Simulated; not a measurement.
Total energies of Au(CO)(SiH3) (CH₃AuOSi) from the program at PBE-D4/def2-TZVP, gas phase (1 Eh = 27.2114 eV = 2625.5 kJ/mol). The reference geometry is relaxed at PBE-D4/def2-SVP.

```xyz
7

Au   -0.7113    0.0835   -0.5245
C    -2.0045    0.2110   -2.0733
O    -2.5602    0.2529   -3.0748
Si    1.0154   -0.1037    1.1287
H     0.8340   -1.3269    1.9949
H     1.0443    1.0913    2.0512
H     2.3823   -0.2081    0.4977
```

```json
{"state": "charge 0 singlet", "geometry": "reference", "energy (Eh)": "-540.21945"}
{"state": "charge 1 doublet", "geometry": "reference", "energy (Eh)": "-539.87344"}
{"state": "free Au atom (doublet)", "geometry": "–", "energy (Eh)": "-135.74600"}
{"state": "free C atom (triplet)", "geometry": "–", "energy (Eh)": "-37.79597"}
{"state": "free O atom (triplet)", "geometry": "–", "energy (Eh)": "-75.00967"}
{"state": "free Si atom (triplet)", "geometry": "–", "energy (Eh)": "-289.22285"}
{"state": "free H atom (doublet)", "geometry": "–", "energy (Eh)": "-0.49962"}
```

In the def2 sets Au takes a core potential; there is no spin–orbit coupling.

(1) Work out the vertical ionisation energy to the doublet.

(2) What is the binding energy per atom against free atoms?

(1) E(charge 1 doublet) − E(charge 0 singlet) = -539.87344 − (-540.21945) = 0.34601 Eh = 9.42 eV. For comparison, −ε of the highest occupied level is 6.56 eV at this level, 2.86 eV less.

(2) Atoms: 1 × (-135.74600) + 1 × (-37.79597) + 1 × (-75.00967) + 1 × (-289.22285) + 3 × (-0.49962) = -539.27335 Eh. Binding: -539.27335 − (-540.21945) = 0.94610 Eh = 25.74 eV, or 3.68 eV for each of 7 atoms (no zero-point energy, no counterpoise term).

Timing: of two timed runs behind this (PBE-D4/def2-TZVP single point; inputs of 7 atoms), the shorter needed 0.8 s of wall time and the longer 1.3 s, on 4 threads of Intel Xeon Platinum 8488C. Launch command: `dft run in.yaml --threads 4 --pin off --events-out ev --progress --plain --max-ram 3916MiB`. The hosts were shared, so the times are rough. The program was a development build.
